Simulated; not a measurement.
Coupled-cluster diagnostics for Cu(CNMe)(NH2) (C2H5CuN2).

Geometry of the singlet (r2SCAN-D4/def2-SVP):

```xyz
10

Cu    1.150    0.050    1.236
C    -0.007   -0.032   -0.112
N    -0.798   -0.073   -0.987
C    -1.726   -0.134   -2.039
H    -2.692   -0.521   -1.678
H    -1.358   -0.797   -2.840
H    -1.887    0.870   -2.461
N     2.344    0.120    2.578
H     2.709    1.010    2.914
H     2.264   -0.492    3.388
```

Correlated methods freeze 13 core orbitals.

**Question.** Estimate the CCSD(T) correlation energy, the shares of MP2 and (T), T1 and the reference's ⟨S²⟩ for: charge 0, singlet, own geometry in def2-TZVP; and the rough time on 4 threads of AMD EPYC 7R43 on a shared host.

**Answer.** 
```json
{"state": "charge 0, singlet, own geometry", "basis": "def2-TZVP", "correlation (eV)": "-32.986", "MP2 share (%)": "100.1", "(T) share (%)": "4.7", "T1": "0.027", "⟨S²⟩ (pure)": "0.00 (0.00)", "wall time": "93 s"}
```
Customary marks for T1 are 0.02 (closed shells), 0.045 (open shells) and about 0.05 (3d metals). T1 exceeds 0.02 in 1 of 1 rows and 0.045 in 0; the higher it lies, the less the single-reference result can be trusted.
